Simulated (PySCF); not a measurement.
**How the electrostatic solvation energy scales with the dielectric constant**

System: CH₆F₂Si₂, singlet, geometry from GFN2-xTB. Level: M062X/6-31G (PySCF). Sums are taken with unrounded values, so a last digit can differ.

IEF-PCM at a fixed geometry gives E(solvent) - E(gas) = -5.85 kcal/mol in acetonitrile (ε = 35.688). Other solvents: methanol (ε = 32.613), chloroform (ε = 4.7113), n-hexane (ε = 1.8819).

### Question
Estimate the other solvents by scaling with f(ε) = (ε - 1)/(2ε + 1) (Onsager, for a dipole).

### Answer
f = 0.4793 for acetonitrile; each estimate is -5.85 × f(ε)/0.4793.
| solvent | f(ε) | estimate (kcal/mol) | IEF-PCM run (kcal/mol) |
|---|---|---|---|
| methanol | 0.4774 | -5.82 | -5.82 |
| chloroform | 0.3561 | -4.34 | -4.33 |
| n-hexane | 0.1851 | -2.26 | -2.25 |
The scaling leaves out higher multipoles, the cavity's shape and the solute's polarisation. Cavity and dispersion terms are in neither column.
